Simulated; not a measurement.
Db+, 104 electrons, occupied as [Rn] 5f13 6d2 7s1 7p2 (not the ground configuration).

All-electron calculation, scalar-relativistic Kohn-Sham, r2SCAN, spin-polarised, spherical densities, finite nucleus; open shells are filled with parallel spins first (spin-orbit coupling, left out, can overturn this in heavy ions); meta-GGA in the generalised Kohn-Sham scheme; Fermi nuclear charge, rms radius 5.96 fm (estimated from 0.836 A^(1/3) + 0.57 fm). Program: a radial shooting solver on a logarithmic mesh with Libxc functionals.

Energy parts (hartree):
total: -39451.6083
kinetic: 49660.8526
electron-nucleus: -102783.6123
Hartree: 14273.5112
exchange-correlation: -602.3599

Orbitals (lengths in bohr, moments of r in powers of bohr; <r^-3> diverges for s and p1/2):
orbital  occ.  eigenvalue (hartree)  <r^-3>      <r>      <r^2>
1s up       1             -5946.639       -  0.01105  0.0001756
1s down     1             -5946.638       -  0.01105  0.0001756
2s up       1             -1175.801       -  0.04634   0.002574
2s down     1             -1175.798       -  0.04634   0.002574
2p up       3             -921.5742   85420  0.04520   0.002515
2p down     3             -921.5708   85420  0.04520   0.002515
3s up       1             -310.3202       -   0.1202    0.01659
3s down     1             -310.3092       -   0.1202    0.01659
3p up       3             -241.5764   21900   0.1278    0.01900
3p down     3             -241.5642   21900   0.1278    0.01900
3d up       5             -193.7954    2101   0.1173    0.01608
3d down     5             -193.7845    2101   0.1173    0.01608
4s up       1             -86.02296       -   0.2571    0.07459
4s down     1             -86.01530       -   0.2571    0.07460
4p up       3             -63.65471    6173   0.2831    0.09101
4p down     3             -63.64968    6171   0.2832    0.09101
4d up       5             -45.35698   553.8   0.2925    0.09830
4d down     5             -45.35028   553.7   0.2925    0.09829
4f up       7             -27.49624   128.8   0.2806    0.09108
4f down     7             -27.48470   128.7   0.2806    0.09107
5s up       1             -21.27037       -   0.5171     0.2988
5s down     1             -21.23666       -   0.5169     0.2986
5p up       3             -14.03250    1642   0.5898     0.3902
5p down     3             -13.99186    1644   0.5896     0.3899
5d up       5              -7.57963   127.3   0.6732     0.5139
5d down     5              -7.53511   127.4   0.6729     0.5135
6s up       1              -3.84253       -    1.102      1.355
6s down     1              -3.79271       -    1.100      1.349
6p up       3              -2.04150   282.7    1.377      2.131
6p down     3              -1.97557   289.3    1.363      2.079
5f up       7              -1.63232   18.73   0.8775     0.9120
5f down     6              -1.58095   18.85   0.8735     0.9016
7s up       1              -0.67074       -    2.723      8.273
6d up       2              -0.62005   11.33    2.066      4.926
6d down     0              -0.50089   12.57    2.003      4.637
7s down     0              -0.49901       -    2.746      8.479
7p up       2              -0.35425   35.80    3.598      14.47

The highest occupied level is 7p up at -9.640 eV. The configuration is held as typed, so some empty levels lie below it. Spin moment in Bohr magnetons: 6. The density falls to 0.001 e/bohr^3 at r = 4.99 bohr. Summed over all electrons, <r^2> = 85.55 bohr^2, which gives a Langevin (diamagnetic) susceptibility term of -67.8 x 10^-6 cm^3/mol. The electron density at the nucleus is 2.136e+07 e/bohr^3 (large components only).

Time and hardware: the calculation behind this needed 0.27 s of wall time on one thread (processor not recorded).
